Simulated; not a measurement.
`CC1(C)C=C1` + `[NH2][GeH2][NH2]` → `C[NH][GeH2][NH2]` + `CC1C=C1`  (substitution at a C–C bond)

Calculated with an electronic-structure code (gas phase, PBE0-D4/def2-TZVP geometries, no zero-point term in ΔE). CCSD(T)/CBS is the MP2 limit (def2-TZVPP, def2-QZVPP) plus CCSD(T) − MP2 in def2-TZVPP, frozen cores. DFT in def2-TZVPP. For Ge outer-core shells are correlated without core-valence functions, which leaves a few kJ/mol of doubt a bond. Scalar relativity is left out up to krypton. Each species was taken in one conformer, which may not be the lowest.

```
           species  PBE0 energy (Eh)
      `CC1(C)C=C1`        -195.08232
`[NH2][GeH2][NH2]`       -2189.79574
`C[NH][GeH2][NH2]`       -2229.05937
         `CC1C=C1`        -155.80048
```

**Question.** Work out ΔE.

**Answer.** ΔE = (-2229.05937) + (-155.80048) − (-195.08232) − (-2189.79574) = 0.01821 Eh = +47.8 kJ/mol. CCSD(T)/CBS gives +51.9 kJ/mol.

Largest T1 diagnostic among the species: 0.010.

At CCSD(T), def2-SVP lies −5.5 kJ/mol from the extrapolated value and def2-TZVPP −0.7 kJ/mol. Leaving LDA and LC-ωPBE aside and taking each functional with its dispersion term where it has one, the values, not all of them listed here, spread over 6.7 kJ/mol, from BLYP-D4 to B97M-V. LDA lies +4.1 kJ/mol from PBE without D4. In def2-TZVPP, CCSD(T) changes the Hartree–Fock value by +8.6 kJ/mol (the triples alone add +1.3 kJ/mol) and MP2 changes it by +13.3 kJ/mol.

Wall-clock times of runs on species here (9 to 13 atoms): BLYP-D4/def2-TZVPP single point (4 runs), 0.85 to 1.9 s each; PBE0-D4/def2-TZVP vibrational analysis (4 runs), 41 s to 1.7 min each. They ran on 2 to 4 threads of various Arm Neoverse and Intel Xeon processors (where recorded). Some hosts were shared, so the times are rough. The program was a development build.
